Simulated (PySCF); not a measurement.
Isomers of C7H11FSi, from PBE0-D3(BJ)/def2-SVP geometry optimisation, gas phase (PySCF 2.14.0). One conformer each, no zero-point energy, no frequencies.

Question: Which isomer lies lowest at this level?
A. `[CH3:1][CH:2]([CH3:3])[C:4]1=[CH:5][SiH2:6][CH:7]=[C:8]1[F:9]` with C1–C2–C4–C5 17°: A = 2084, B = 1067, C = 781.0 MHz, dipole 1.01 D
B. `[CH3:1][CH:2]([CH3:3])[C:4]1=[CH:5][SiH2:6][C:7]([F:8])=[CH:9]1` with C1–C2–C4–C5 -118°: A = 2277, B = 857.6, C = 726.0 MHz, dipole 1.77 D
C. `[CH:1]#[C:2][CH2:3][C@@H:4]([CH3:5])[Si@@H:6]1[CH2:7][C@H:8]1[F:9]` with C2–C3–C4–C5 -65°, C3–C4–Si6–C7 -105°: A = 2495, B = 754.5, C = 686.3 MHz, dipole 2.45 D
D. `[CH3:1][CH2:2][Si@H:3]1[CH:4]=[CH:5][CH:6]=[C:7]1[CH2:8][F:9]` with C1–C2–Si3–C4 71°, C6–C7–C8–F9 153°: A = 1563, B = 1234, C = 740.2 MHz, dipole 1.27 D
E. `[CH2:1]=[CH:2][Si@@H:3]1[CH2:4][CH:5]=[C:6]([CH2:7][F:8])[CH2:9]1` with C1–C2–Si3–C4 -127°, C5–C6–C7–F8 0°: A = 3696, B = 636.5, C = 589.3 MHz, dipole 1.79 D
F. `[CH:1]#[C:2][CH2:3][C@@H:4]([CH3:5])[Si@H:6]1[CH2:7][C@@H:8]1[F:9]` with C2–C3–C4–C5 177°, C3–C4–Si6–C7 94°: A = 2020, B = 837.8, C = 630.2 MHz, dipole 2.39 D

Answer: A. That is `CC(C)C1=C[SiH2]C=C1F`, 2.7 kcal/mol below the next.

```
                       SMILES                                                       mapped SMILES      E (Eh)  relative (kcal/mol)  relative (kJ/mol)  dipole (D)
         CC(C)C1=C[SiH2]C=C1F       [CH3:1][CH:2]([CH3:3])[C:4]1=[CH:5][SiH2:6][CH:7]=[C:8]1[F:9]  -661.78072                  0.0                0.0        1.01
           CC[Si@H]1C=CC=C1CF       [CH3:1][CH2:2][Si@H:3]1[CH:4]=[CH:5][CH:6]=[C:7]1[CH2:8][F:9]  -661.77642                  2.7               11.3        1.27
        C=C[Si@@H]1CC=C(CF)C1   [CH2:1]=[CH:2][Si@@H:3]1[CH2:4][CH:5]=[C:6]([CH2:7][F:8])[CH2:9]1  -661.77413                  4.1               17.3        1.79
       CC(C)C1=C[SiH2]C(F)=C1     [CH3:1][CH:2]([CH3:3])[C:4]1=[CH:5][SiH2:6][C:7]([F:8])=[CH:9]1  -661.76820                  7.9               32.9        1.77
C#CC[C@@H](C)[Si@@H]1C[C@H]1F  [CH:1]#[C:2][CH2:3][C@@H:4]([CH3:5])[Si@@H:6]1[CH2:7][C@H:8]1[F:9]  -661.68360                 60.9              255.0        2.45
C#CC[C@@H](C)[Si@H]1C[C@@H]1F  [CH:1]#[C:2][CH2:3][C@@H:4]([CH3:5])[Si@H:6]1[CH2:7][C@@H:8]1[F:9]  -661.68284                 61.4              257.0        2.39
```

As drawn, the lowest has a C=C bond outside aromatic rings, which the highest lacks; the highest has a three-membered ring and a C≡C bond, which the lowest lacks.

Timing: 6 timed runs behind this (PBE0-D3(BJ)/def2-SVP geometry optimisation; inputs of 20 atoms) needed 2.6 to 7.1 min of wall time each (median 5 min), on one thread of Arm Neoverse N1 or Arm Neoverse V1. The hosts were shared with other jobs, which can slow a run.
